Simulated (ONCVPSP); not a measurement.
## PBE ONCV dataset for Cu, scalar-relativistic all-electron reference.

| Property | Result |
| --- | --- |
| Element | copper |
| Generator | ONCVPSP 4.0.1 |
| Type | optimised norm-conserving Vanderbilt (ONCV) |
| Functional | PBE |
| Relativity | scalar-relativistic |
| Frozen core | [Ar] |
| Valence charge | 11 |
| Reference configuration | 3d10 4s1 |
| Partial waves | 4s: rc 2.40 bohr, ncon 3, nbas 8, qcut 2.5 1/bohr, 1 projector; p scattering state at 0.26 Ha: rc 2.50 bohr, ncon 4, nbas 6, qcut 3.1 1/bohr, 1 projector; 3d: rc 1.55 bohr, ncon 4, nbas 9, qcut 10.4 1/bohr, 2 projectors, debl 2.6 Ha |
| Local potential | polynomial inside 1.20 bohr (lpopt 3, dvloc0 0 Ha) |
| Core correction | Teter function fitted to the true core (icmod 2), fcfact 0.3 |

In the p channel the program set the typed energies aside and used 0.050 Ha.

All-electron outer shells of the reference configuration (PBE, scalar-relativistic, ld1.x):

```
shell  level (eV)  outermost node (bohr)  outermost maximum (bohr)
   3p      -72.14                   0.26                      0.62
   3d       -5.04                      –                      0.60
   4s       -4.61                   0.89                      2.27
```

Q: Does the generator finish with these settings?

A: Yes, a potential is produced and its reference levels are reproduced.

Q: Estimate the cutoffs (Ha) at which the residual kinetic energy of the hardest occupied pseudo-wave falls to 1 and 0.1 mHa per electron.

A: 43 Ha and 48 Ha.

Q: What does a ghost test show?

A: No bound ghost flagged; no localised positive-energy state flagged.

Q: Which valence shell sets the plane-wave cutoff?

A: 3d: 43 Ha for 1 mHa per electron, against 4 Ha for 4s.

4 of 4 tests not solved or not reliable.

Time and hardware: the ONCVPSP run behind this took 2.4 s of wall time on one thread (processor not recorded).
